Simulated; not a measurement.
Results of a calculation; reference values are marked as such.
Kinetic energies: the exact non-interacting value of the Kohn-Sham orbitals and orbital-free approximations, as 100 (|E| - |E exact|)/|E exact|, negative where the magnitude is too small. Species: Rh4+ [Kr] 4d5; Hf4+ [Xe] 4f14; Rg [Rn] 5f14 6d10 7s1; No2+ [Rn] 5f14. Code: a radial shooting solver on a logarithmic mesh with Libxc functionals. Model: non-relativistic Kohn-Sham, LDA (Slater exchange, Perdew-Wang correlation), spin-polarised, spherical densities, point nucleus. Every spin shell is full or empty, so the densities are truly spherical. Functionals are evaluated on that one density, not self-consistently.

functional          Rh4+     Hf4+       Rg     No2+
exact (hartree)  4676.62  14309.3  40060.0  32774.5
Thomas-Fermi       -5.46    -4.83    -4.14    -4.26
von Weizsacker    -56.94   -63.29   -68.33   -67.41
TF + vW/9          -0.67    -0.76    -0.62    -0.64
LC94               +0.08    -0.04    +0.04    +0.04
Thakkar            -0.53    -0.80    -0.86    -0.84
Pearson            -0.95    -0.92    -0.74    -0.76
LKT               +20.01   +16.52   +14.07   +14.52
PG1               +15.75   +12.88   +10.93   +11.29
DePristo-Kress     -0.07    -0.25    -0.20    -0.20
Ernzerhof          -0.37    -0.53    -0.45    -0.45

Cost: 4 timed runs behind this needed 0.27 to 0.52 s of wall time each, on one thread (processor not recorded).
